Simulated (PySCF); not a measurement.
C3H2F4, triplet, geometry from GFN2-xTB (a higher spin typed on purpose: for a closed-shell molecule this is an excited state); M062X/6-31G, IEF-PCM(methanol) (PySCF).

Here is a job for PySCF.
```python
from pyscf import gto, scf, dft, solvent

mol = gto.M(
    atom='''
C     1.954309   -0.607659   -0.337165
C     0.866207    0.285452   -0.119794
F     1.076853    1.535113    0.357532
C    -0.559710   -0.161742   -0.018098
F    -0.833159   -0.799041    1.148149
F    -1.426097    0.845306   -0.109924
F    -0.853876   -1.045283   -0.984868
H     2.389064   -0.726959   -1.316210
H     2.372608   -1.194203    0.468549
''',
    basis='6-31g',
    charge=0,
    spin=2,
    verbose=4,
)

mf = dft.UKS(mol)
mf.xc = 'm062x'
mf = mf.PCM()
mf.with_solvent.method = 'IEF-PCM'
mf.with_solvent.eps = 32.613
mf.kernel()
mf.analyze()
```

Task: What does PySCF print? Leave out banner, timings and long lists.

Result: 
```
PySCF version 2.14.0

[INPUT] verbose = 4
[INPUT] num. atoms = 9
[INPUT] num. electrons = 56
[INPUT] charge = 0
[INPUT] spin (= nelec alpha-beta = 2S) = 2
[INPUT] symmetry False subgroup None
[INPUT] Mole.unit = angstrom
[INPUT] Symbol           X                Y                Z      unit          X                Y                Z       unit  Magmom
[...]
nuclear repulsion = 328.856516805003
number of shells = 39
number of NR pGTOs = 162
number of NR cGTOs = 67
basis = 6-31g
ecp = {}

******** <class 'pyscf.solvent._attach_solvent.PCMUKS'> ********
method = PCMUKS
initial guess = minao
damping factor = 0
level_shift factor = 0
DIIS = <class 'pyscf.scf.diis.CDIIS'>
diis_start_cycle = 1
diis_space = 8
diis_damp = 0
SCF conv_tol = 1e-09
SCF conv_tol_grad = None
SCF max_cycles = 50
direct_scf = True
direct_scf_tol = 1e-13
number electrons alpha = 29  beta = 27
XC library pyscf.dft.libxc version 7.1.2
    S. Lehtola, C. Steigemann, M. J. T. Oliveira, and M. A. L. Marques,  SoftwareX 7, 1–5 (2018)
XC functionals = m062x
    Y. Zhao and D. G. Truhlar,  Theor. Chem. Acc. 120, 215 (2008)
    Y. Zhao and D. G. Truhlar,  Theor. Chem. Acc. 120, 215 (2008)
radial grids:
    Treutler-Ahlrichs [JCP 102, 346 (1995); DOI:10.1063/1.469408] (M4) radial grids

becke partition: Becke, JCP 88, 2547 (1988); DOI:10.1063/1.454033
pruning grids: <function nwchem_prune>
grids dens level: 3
symmetrized grids: False
atomic radii adjust function: <function treutler_atomic_radii_adjust>
small_rho_cutoff = 0
******** <class 'pyscf.solvent.pcm.PCM'> (In testing) ********

WARN: PCM is an experimental feature. It is still in testing.
Features and APIs may be changed in the future.

lebedev_order = 29 (302 grids per sphere)
eps = 32.613
frozen = False
Set gradient conv threshold to 3.16228e-05
tot grids = 119024
PCM E_diel = -0.000704674530980741
Solvent Energy = -0.000704674530980741
init E= -515.599322566035

PCM E_diel = -0.011795306266098
Solvent Energy = -0.011795306266098
cycle= 1 E= -514.23080571462  delta_E= 1.37  |g|= 0.686  |ddm|= 2.16
PCM E_diel = -0.00446677290925546
Solvent Energy = -0.00446677290925546
cycle= 2 E= -514.185412380873  delta_E= 0.0454  |g|= 0.862  |ddm|= 1.25
PCM E_diel = -0.00691450355016987
Solvent Energy = -0.00691450355016987
cycle= 3 E= -514.44661500965  delta_E= -0.261  |g|= 0.0397  |ddm|= 0.637
PCM E_diel = -0.00667729695703386
Solvent Energy = -0.00667729695703386
cycle= 4 E= -514.447441947705  delta_E= -0.000827  |g|= 0.025  |ddm|= 0.0597
[...]
converged SCF energy = -514.447779298154  <S^2> = 2.0043471  2S+1 = 3.0028967
Total Energy =                        -514.447779298154160
[...]
spin_pop of  3 C 3s        0.00001
spin_pop of  3 C 2px      -0.00558
spin_pop of  3 C 2py       0.00556
spin_pop of  3 C 2pz       0.01597
spin_pop of  3 C 3px      -0.00021
spin_pop of  3 C 3py       0.00009
spin_pop of  3 C 3pz       0.00047
spin_pop of  4 F 1s       -0.00000
spin_pop of  4 F 2s        0.00247
spin_pop of  4 F 3s        0.00021
spin_pop of  4 F 2px       0.01370
spin_pop of  4 F 2py       0.00884
spin_pop of  4 F 2pz       0.00796
spin_pop of  4 F 3px      -0.00009
spin_pop of  4 F 3py       0.00003
spin_pop of  4 F 3pz       0.00011
spin_pop of  5 F 1s       -0.00000
spin_pop of  5 F 2s        0.00061
spin_pop of  5 F 3s        0.00007
spin_pop of  5 F 2px       0.00587
spin_pop of  5 F 2py       0.00009
spin_pop of  5 F 2pz       0.00335
spin_pop of  5 F 3px       0.00001
spin_pop of  5 F 3py       0.00002
spin_pop of  5 F 3pz       0.00000
spin_pop of  6 F 1s       -0.00000
spin_pop of  6 F 2s        0.00101
spin_pop of  6 F 3s        0.00006
spin_pop of  6 F 2px       0.00065
spin_pop of  6 F 2py       0.00849
spin_pop of  6 F 2pz      -0.00067
spin_pop of  6 F 3px       0.00006
spin_pop of  6 F 3py       0.00002
spin_pop of  6 F 3pz       0.00002
spin_pop of  7 H 1s       -0.00024
spin_pop of  7 H 2s        0.00090
spin_pop of  8 H 1s        0.00908
spin_pop of  8 H 2s        0.00087
 ** Mulliken Spin Density (per atom)  **
spin density of  0 C =      0.96445
spin density of  1 C =      0.84044
spin density of  2 F =      0.11745
spin density of  3 C =      0.01418
spin density of  4 F =      0.03323
spin density of  5 F =      0.01002
spin density of  6 F =      0.00962
spin density of  7 H =      0.00066
spin density of  8 H =      0.00995
 ** Mulliken pop alpha/beta on meta-lowdin orthogonal AOs **
 ** Mulliken pop       alpha | beta **
In total            29.00000 | 27.00000
 ** Mulliken atomic charges   ( Nelec_alpha | Nelec_beta ) **
charge of  0C =     -0.20474  (     3.58460      2.62015 )
charge of  1C =      0.20702  (     3.31671      2.47627 )
charge of  2F =     -0.23406  (     4.67576      4.55831 )
charge of  3C =      0.68320  (     2.66549      2.65131 )
charge of  4F =     -0.26840  (     4.65081      4.61759 )
charge of  5F =     -0.24522  (     4.62762      4.61760 )
charge of  6F =     -0.25467  (     4.63214      4.62252 )
charge of  7H =      0.16021  (     0.42023      0.41957 )
charge of  8H =      0.15666  (     0.42664      0.41670 )
Dipole moment(X, Y, Z, Debye):  3.01832, -1.30803, -0.75638
```
